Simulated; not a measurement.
The neptunium ion Np3+, configuration [Rn] 5f2 7p2 (not the ground configuration). Calculated with a radial shooting solver on a logarithmic mesh with Libxc functionals: Dirac Kohn-Sham, PBEsol, spin-unpolarised, spherical densities, point nucleus; open shells fill j = l - 1/2 first.

Spin-orbit splittings of the eigenvalues, e(l+1/2) - e(l-1/2), with zeta = 2 splitting/(2l+1) and mean radii in bohr:

| shell | occ. | splitting (eV) | zeta (eV) | <r> j=l-1/2 | <r> j=l+1/2 |
|---|---|---|---|---|---|
| 2p | 6 | 4040 | 2693 | 0.04494 | 0.05531 |
| 3p | 6 | 933.5 | 622.3 | 0.1359 | 0.1546 |
| 3d | 10 | 188.2 | 75.27 | 0.1332 | 0.1387 |
| 4p | 6 | 244.9 | 163.3 | 0.3126 | 0.3494 |
| 4d | 10 | 44.86 | 17.94 | 0.3457 | 0.3566 |
| 4f | 14 | 11.81 | 3.373 | 0.3448 | 0.3501 |
| 5p | 6 | 59.15 | 39.43 | 0.6777 | 0.7559 |
| 5d | 10 | 8.891 | 3.557 | 0.8406 | 0.8675 |
| 5f | 2 | 1.182 | 0.3378 | 1.223 | 1.246 |
| 6p | 6 | 11.28 | 7.519 | 1.528 | 1.719 |
| 7p | 2 | 2.282 | 1.521 | 3.407 | 3.731 |

Run time: the calculation behind this took 0.24 s of wall time on one thread (processor not recorded).
